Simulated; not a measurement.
Task: These are the eigenvalues of the occupied orbitals of an atom or ion with whole-number occupations (hartree). All-electron calculation, non-relativistic Kohn-Sham, TPSS, spin-polarised, spherical densities, point nucleus; meta-GGA in the generalised Kohn-Sham scheme. Program: a radial shooting solver on a logarithmic mesh with Libxc functionals.

| orbital | eigenvalue |
|---|---|
| 1s up | -3629.571 |
| 1s down | -3629.569 |
| 2s up | -770.8045 |
| 2s down | -769.7737 |
| 2p up | -752.0603 |
| 2p down | -751.3052 |
| 3s up | -304.9071 |
| 3s down | -303.9876 |
| 3p up | -296.9908 |
| 3p down | -295.9291 |
| 3d up | -283.8009 |

Which element is it, and in what charge state? The configuration may be excited. Open shells, if any, are filled with parallel spins first.

Result: Z = 89, actinium, charge +67: Ac67+ in [Ar] 3d4. The list shows which subshells hold electrons but not how many an open one holds; the 1s level, -3629.6 hartree, gives Z - s = 85.2 by -(Z - s)^2/2, which with screening narrows Z to a few neighbours, and the depths of the outer levels then fix element, charge and occupations together.

Time and hardware: the calculation behind this took 0.1 s on one thread (processor not recorded).
